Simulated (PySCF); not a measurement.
## Working out the ionisation energy of Co

Co [Ar] 3d7 4s2 (4F) → Co⁺ [Ar] 3d8 (3F). Calculation: PySCF 2.14, in aug-cc-pwCVTZ-DK with one added diffuse shell each of s, p, d, f, g type (11s10p8d5f4g, 152 functions); the spin-free X2C one-electron Hamiltonian (Gaussian nucleus). Frozen: [Ne]. Energies in hartree (1 hartree = 27.21139 eV):

| part | Co (lower) | Co⁺ (upper) |
| --- | --- | --- |
| UHF | -1391.882639 | -1391.577647 |
| CCSD correlation | -0.689969 | -0.701116 |
| (T) | -0.021101 | -0.020566 |

**Question.** What does Hartree-Fock give?

**Answer.** (-1391.577647) − (-1391.882639) = 0.304992 hartree = 8.299 eV.

**Question.** What do CCSD and CCSD(T) give?

**Answer.** The CCSD correlation energies differ by -0.011147 hartree = -0.303 eV and the triples by 0.000535 hartree = 0.015 eV, so CCSD gives 7.996 eV and CCSD(T) 8.011 eV.

Measured between the centres of the two terms (NIST): 7.869 eV, so CCSD(T) (valence and next inner shell) is off by 0.142 eV.

What remains against the reference includes basis incompleteness, the frozen core and higher excitations.
